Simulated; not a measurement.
Results of a calculation; reference values are marked as such.
Problem. Mc I, configuration [Rn] 5f14 6d10 7s2 7p3 (a chosen configuration; the ground configuration is not known). Code: a radial shooting solver on a logarithmic mesh with Libxc functionals. Model: Dirac Kohn-Sham, exchange-only B88, spin-unpolarised, spherical densities, point nucleus; open shells fill j = l - 1/2 first. Some entries of the table are withheld. Estimate them.

| orbital | occ. | eigenvalue (eV) | <1/r> (bohr^-1) | r(max) (bohr) |
|---|---|---|---|---|
| 1s1/2 | 2 | (1) | 209.4 | 0.004770 |
| 2s1/2 | 2 | -42918.36 | 56.60 | 0.03245 |
| 2p1/2 | 2 | -41556.04 | 56.01 | 0.02079 |
| 2p3/2 | 4 | -28793.65 | 29.68 | 0.03350 |
| 3s1/2 | 2 | (2) | 19.40 | 0.09428 |
| 3p1/2 | 2 | -10969.34 | 19.15 | 0.08579 |
| 3p3/2 | 4 | -7864.652 | 12.14 | 0.1103 |
| 3d3/2 | 4 | -7067.001 | 12.04 | 0.08316 |
| 3d5/2 | 6 | -6561.557 | 11.09 | 0.08900 |
| 4s1/2 | 2 | -3347.841 | 8.135 | 0.2094 |
| 4p1/2 | 2 | -3070.965 | 7.964 | 0.2043 |
| 4p3/2 | 4 | -2178.306 | 5.595 | 0.2489 |
| 4d3/2 | 4 | -1787.951 | 5.427 | 0.2349 |
| 4d5/2 | 6 | -1649.936 | 5.088 | 0.2460 |
| 4f5/2 | 6 | -1138.701 | 4.879 | 0.2002 |
| 4f7/2 | 8 | -1097.739 | 4.754 | 0.2049 |
| 5s1/2 | 2 | -893.8692 | 3.736 | 0.4162 |
| 5p1/2 | 2 | -771.5635 | 3.599 | 0.4204 |
| 5p3/2 | 4 | -510.8581 | 2.685 | 0.5032 |
| 5d3/2 | 4 | -344.5723 | (3) | 0.5177 |
| 5d5/2 | 6 | -308.8454 | (4) | 0.5401 |
| 6s1/2 | 2 | -174.0978 | 1.677 | 0.8152 |
| 6p1/2 | 2 | -129.0910 | 1.553 | 0.8540 |
| 5f5/2 | 6 | -110.9875 | (5) | 0.5730 |
| 5f7/2 | 8 | -103.0650 | (6) | 0.5849 |
| 6p3/2 | 4 | -71.0303 | 1.163 | 1.045 |
| 6d3/2 | 4 | -21.3525 | 0.9134 | 1.220 |
| 6d5/2 | 6 | -16.4935 | 0.8446 | 1.292 |
| 7s1/2 | 2 | -16.1702 | 0.6292 | 1.813 |
| 7p1/2 | 2 | (7) | (8) | 2.114 |
| 7p3/2 | 1 | (9) | (10) | 3.036 |

Solution. 
(1) 1s1/2 eigenvalue (eV): -208213.9
(2) 3s1/2 eigenvalue (eV): -11560.81
(3) 5d3/2 <1/r> (bohr^-1): 2.486
(4) 5d5/2 <1/r> (bohr^-1): 2.346
(5) 5f5/2 <1/r> (bohr^-1): 1.996
(6) 5f7/2 <1/r> (bohr^-1): 1.943
(7) 7p1/2 eigenvalue (eV): -6.5792
(8) 7p1/2 <1/r> (bohr^-1): 0.5002
(9) 7p3/2 eigenvalue (eV): -1.9852
(10) 7p3/2 <1/r> (bohr^-1): 0.3156

The calculation behind this took 0.32 s (wall time) on one thread (processor not recorded).
